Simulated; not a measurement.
The numbers below are computed, except where a source is named.
Species: Tc II. Configuration: [Kr] 4d5 5s1.

Level of theory: scalar-relativistic Kohn-Sham, r2SCAN, spin-polarised, spherical densities, finite nucleus; open shells are filled with parallel spins first (spin-orbit coupling, left out, can overturn this in heavy ions); meta-GGA in the generalised Kohn-Sham scheme; Fermi nuclear charge, rms radius 4.4112 fm (a radial shooting solver on a logarithmic mesh with Libxc functionals).

Energy parts (Ry):
total: -8572.17452
kinetic: 8851.63954
electron-nucleus: -20636.38128
Hartree: 3470.10991
exchange-correlation: -257.54268

Orbitals (lengths in bohr, moments of r in powers of bohr):
orbital  occ.  eigenvalue (Ry)     <r^2>      <r^4>   <1/r>      <r>
1s down     1        -1537.597  0.001587  6.534e-06   44.70  0.03429
1s up       1        -1537.596  0.001587  6.534e-06   44.70  0.03429
2s up       1        -220.7603   0.02636   0.001197   10.10   0.1495
2s down     1        -220.6923   0.02635   0.001197   10.10   0.1495
2p up       3        -197.4329   0.02077  0.0008599   9.793   0.1304
2p down     3        -197.3834   0.02077  0.0008594   9.794   0.1304
3s up       1        -39.28083    0.1966    0.05977   3.492   0.4143
3s down     1        -39.25906    0.1966    0.05972   3.490   0.4144
3p up       3        -31.55673    0.2010    0.06579   3.317   0.4157
3p down     3        -31.52781    0.2010    0.06564   3.315   0.4157
3d up       5        -19.10131    0.1911    0.07051   3.081   0.3991
3d down     5        -19.04560    0.1909    0.07004   3.080   0.3990
4s up       1         -6.19727     1.288      2.510   1.275    1.066
4s down     1         -5.89126     1.265      2.415   1.291    1.057
4p up       3         -4.09596     1.597      4.052   1.136    1.181
4p down     3         -3.75593     1.556      3.825   1.154    1.166
4d up       5         -1.15926     3.284      20.95  0.8076    1.653
5s up       1         -0.91334     9.713      142.9  0.4389    2.933
4d down     0         -0.74659     3.373      24.88  0.8209    1.655

The highest occupied level is 5s up at -12.427 eV. Summed over all electrons, <r^2> = 41.84 bohr^2, which gives a Langevin (diamagnetic) susceptibility term of -33.1 x 10^-6 cm^3/mol.

Cost: the run behind this took 0.16 s (wall time) on one thread (processor not recorded).
